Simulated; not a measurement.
Reactions of CH$_{8}$GeO$_{3}$Si (`C[SiH](O)[O][GeH2][OH]`).

Program: an electronic-structure code. Geometries: PBE0-D4/def2-TZVP. ΔE: electronic, gas phase. CCSD(T)/CBS adds triple-zeta CCSD(T) − MP2 to the extrapolated MP2 energy (def2 sets, frozen cores). This one scheme is used for every species, atoms too. DFT in def2-TZVPP. Open shells (•) are unrestricted, without spin–orbit coupling. Spin–orbit coupling would lower the free atoms: a little for C, O, Si; clearly for Ge. For Ge outer-core shells are correlated without core-valence functions, so the limit isn't a true one: a few kJ/mol of doubt a bond, and 10 to 20 or more in all where bonds break to atoms. Scalar relativity is left out up to krypton. Each species was taken in one conformer, which may not be the lowest.

```csv
reaction,ωB97X-V (eV),CCSD/CBS(def2) (eV),PBE0-D4 (eV),HF/CBS(def2) (eV)
`C[SiH](O)[O][GeH2][OH]` → `[O][GeH2][OH]`• + `C[SiH]O`•,6.04,6.11,5.83,4.65
`C[SiH](O)[O][GeH2][OH]` + `N[SiH](O)F` → `C[Si@H](O)N[Si@@H](O)F` + `[OH][GeH2][OH]`,0.60,0.60,0.56,0.68
`C[SiH](O)[O][GeH2][OH]` → `C[O][GeH2][OH]` + `O[SiH]`,4.49,4.46,4.47,4.33
`C[SiH](O)[O][GeH2][OH]` + `O[SiH](O)F` → `C[Si@H](O)O[Si@@H](O)F` + `[OH][GeH2][OH]`,0.01,0.00,0.01,-0.01
`C[SiH](O)[O][GeH2][OH]` → C• + Ge• + 8 H• + 3 O• + Si•,53.66,53.03,52.83,38.61
`C[SiH](O)[O][GeH2][OH]` + `NB(F)S` → `CSB(N)F` + `O[SiH2][O][GeH2][OH]`,0.72,0.71,0.74,0.59
`C[SiH](O)[O][GeH2][OH]` → `[CH3]`• + `O[SiH][O][GeH2][OH]`•,4.33,4.23,4.14,3.09
`C[SiH](O)[O][GeH2][OH]` + H₂O → `[OH][GeH2][O][SiH](O)O` + CH₄,-1.24,-1.25,-1.18,-1.46
`C[SiH](O)[O][GeH2][OH]` + `N=[CH][AlH][OH]` → `[OH][GeH2][O][SiH](O)O` + `[CH3][AlH][CH]=N`,0.30,0.26,0.29,0.16
`C[SiH](O)[O][GeH2][OH]` + H₂ → `C[SiH2]O` + `[OH][GeH2][OH]`,1.26,1.24,1.21,1.12
```

(1) Give the CCSD(T)/CBS values in the same order. (Estimate.)

Largest T1 diagnostic: 0.016, for `O[SiH]`.

Results:

(1) The program gave: 6.21, 0.59, 4.47, 0.01, 53.79, 0.72, 4.31, -1.23, 0.28, 1.29 eV.

Wall times of runs on species here (2 to 15 atoms): PBE0-D4/def2-TZVPP single point (22 runs), 0.05 to 21 s each on 2 to 4 threads, plus one NVIDIA H100 GPU for 4 of the runs; PBE0-D4/def2-TZVP vibrational analysis (14 runs), 0.15 s to 2.6 min each on 2 to 4 threads. They ran on various AMD EPYC and Arm Neoverse processors (where recorded). Some hosts and some GPUs were shared, and the program was a development build.
